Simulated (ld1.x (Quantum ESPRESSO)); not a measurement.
## Scattering properties, RRKJ potential for Ti (Z = 22)

* Element: Ti
* Generator: ld1.x (Quantum ESPRESSO) 7.5
* Type: norm-conserving RRKJ (Kleinman–Bylander form)
* Functional: LDA (PZ)
* Relativity: fully relativistic
* Frozen core: [Ne]
* Valence charge: 12
* Reference configuration: 3s2 3p6 3d2 4s0 4p0 (charge +2)
* Partial waves: 3s (bound): rc 1.52 bohr; 3p (bound): rc 1.25 bohr; 3d (bound): rc 1.70 bohr
* Local potential: all-electron potential smoothed inside 1.10 bohr (lloc = -1)
* Core correction: Bessel-smoothed model core inside 0.60 bohr
* rho0: 0.001

Open shells are filled in proportion to 2j + 1 (rel_dist='average').

The phase is arctan(r·u′/u) with u = r·R(r), unwrapped; energies in Ry, scanned from -8 to 5 Ry. A pole is an energy at which the radial function vanishes at the test radius. The pseudo phase is shifted by a multiple of π to meet the all-electron one at the reference energy, and phase errors are pseudo minus all-electron; the curves can meet again beyond the range given. Levels narrower than the energy grid can be missing from the lists of poles.

Q: For each channel, where are the poles, and over which energies does the pseudopotential scatter like the atom?

A:

```
channel  radius (bohr)  reference energy (Ry)  poles, all-electron  poles, pseudo  unbroken range about the reference energy with phases within 0.05 rad  phase error 1 Ry above the reference energy (rad)
      s           1.85                  -5.75                -5.30          -5.30                                                        the whole range                                             +0.000
   p1/2           1.85                  -4.06                -3.43          -3.43                                                              below 1.7                                             -0.000
   p3/2           1.85                  -4.01                -3.36          -3.36                                                              below 1.7                                             -0.000
   d3/2           1.85                  -1.47                -0.43          -0.40                                                              below 1.7                                             +0.007
   d5/2           1.85                  -1.46                -0.42          -0.40                                                              below 1.7                                             +0.006
```

A Bessel basis up to 400 Ry misses an occupied level by 0.08 Ry, so cutoffs and ghosts were not judged.

Phases in the p1/2 channel:

```
E (Ry)  all-electron  pseudo
 -8.00         1.323   1.322
 -7.76         1.315   1.315
 -7.52         1.306   1.306
 -7.28         1.296   1.296
 -7.04         1.285   1.285
 -6.80         1.272   1.272
 -6.56         1.257   1.256
 -6.32         1.238   1.238
 -6.08         1.215   1.215
 -5.84         1.185   1.185
 -5.60         1.145   1.144
 -5.36         1.086   1.086
 -5.12         0.994   0.993
 -4.88         0.824   0.824
 -4.64         0.450   0.449
 -4.40        -0.349  -0.350
 -4.16        -1.040  -1.040
 -3.92        -1.340  -1.340
 -3.68        -1.484  -1.484
 -3.44        -1.568  -1.568
 -3.20        -1.624  -1.624
 -2.96        -1.665  -1.665
 -2.72        -1.698  -1.699
 -2.48        -1.726  -1.727
 -2.24        -1.751  -1.752
 -2.00        -1.775  -1.776
 -1.76        -1.797  -1.798
 -1.52        -1.820  -1.821
 -1.28        -1.843  -1.845
 -1.04        -1.867  -1.869
 -0.80        -1.894  -1.896
 -0.56        -1.923  -1.926
 -0.32        -1.956  -1.959
 -0.08        -1.993  -1.998
  0.16        -2.037  -2.043
  0.40        -2.089  -2.097
  0.64        -2.153  -2.164
  0.88        -2.232  -2.247
  1.12        -2.333  -2.354
  1.36        -2.463  -2.493
  1.60        -2.631  -2.673
  1.84        -2.845  -2.901
  2.08        -3.099  -3.166
  2.32        -3.367  -3.438
  2.56        -3.616  -3.681
  2.80        -3.824  -3.879
  3.04        -3.986  -4.032
  3.28        -4.111  -4.149
  3.52        -4.208  -4.239
  3.76        -4.284  -4.311
  4.00        -4.344  -4.368
  4.24        -4.394  -4.414
  4.48        -4.435  -4.453
  4.72        -4.469  -4.486
  4.96        -4.499  -4.514
```

Run time: the run behind this needed 1.9 s on one thread (processor not recorded).
